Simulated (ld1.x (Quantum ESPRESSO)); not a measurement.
**BLYP ultrasoft dataset for thulium, scalar-relativistic all-electron reference.**

Tm (Z = 69), ultrasoft, made with ld1.x (Quantum ESPRESSO) 7.5 (BLYP, scalar-relativistic). Core [Xe], reference 4f13 5d0 6s1.5 6p0 (charge +0.5). Waves: 6s (bound): rcut 2.50, rcutus 2.80 bohr; 6s channel at 0.55 Ry: rcut 2.50, rcutus 2.80 bohr; 6p (bound, empty): rcut 2.65, rcutus 3.50 bohr; 6p channel at 0.6 Ry: rcut 2.65, rcutus 3.50 bohr; 5d (bound, empty): rcut 2.65, rcutus 2.85 bohr; 5d channel at 1.2 Ry: rcut 2.65, rcutus 2.85 bohr; 4f (bound): rcut 0.85, rcutus 1.15 bohr; 4f channel at 4.05 Ry: rcut 0.85, rcutus 1.15 bohr. Local part: all-electron potential smoothed inside 1.80 bohr (lloc = -1). Core correction: none. Augmentation charge: built from norm-conserving waves at rcut, not smoothed further.

All-electron outer shells of the reference configuration (BLYP, scalar-relativistic, ld1.x):

| shell | level (eV) | outermost node (bohr) | outermost maximum (bohr) |
| --- | --- | --- | --- |
| 5s | -56.38 | 0.59 | 1.10 |
| 5p | -29.90 | 0.63 | 1.26 |
| 6s | -6.39 | 1.49 | 3.17 |
| 4f | -6.06 | – | 0.50 |
| 5d | -3.45 | 0.72 | 2.07 |
| 6p | -3.13 | 1.83 | 4.33 |

(1) Does this generation succeed?

Results:

(1) No. ld1.x (Quantum ESPRESSO) 7.5 stopped with "run_pseudo: Errors in PS-KS equation": the pseudo-atom solver did not find the valence states with the expected number of nodes, which is the usual sign of a ghost state. Before that it printed "Warning: n=1, l=0 expected 0 nodes, found 1".

Timing: the run behind this lasted 0.77 s of wall time on one thread (processor not recorded).
